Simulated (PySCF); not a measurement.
The numbers are results of r2SCAN-D4/def2-TZVP in PySCF, not measurements. All species are isolated molecules in the gas phase. One relaxed conformer stands for a flexible species; it need not be the lowest. Delta-SCF ions had no search for a lower state. Excitations are Tamm–Dancoff values on a coarser integration grid. The basis has no diffuse functions, so Rydberg states are missing or too high.

Reference species (SMILES): `O[SiH2]C` (C–Si–O–H torsion 70°) (neutral, multiplicity 1).

```
Property                                  Result
--------------------------------------  --------
vertical ionisation energy (Delta-SCF)  10.47 eV
S1–T1 gap (TDA)                          0.43 eV
S1 oscillator strength                     0.007
```

Changed species: `CO[SiH3]`.

Q: What does the change do to the vertical ionisation energy (Delta-SCF), S1–T1 gap (TDA) and S1 oscillator strength?

A: the vertical ionisation energy (Delta-SCF) falls by 0.20 eV, to 10.27 eV; the S1–T1 gap (TDA) falls by 0.06 eV, to 0.37 eV; the S1 oscillator strength hardly moves.
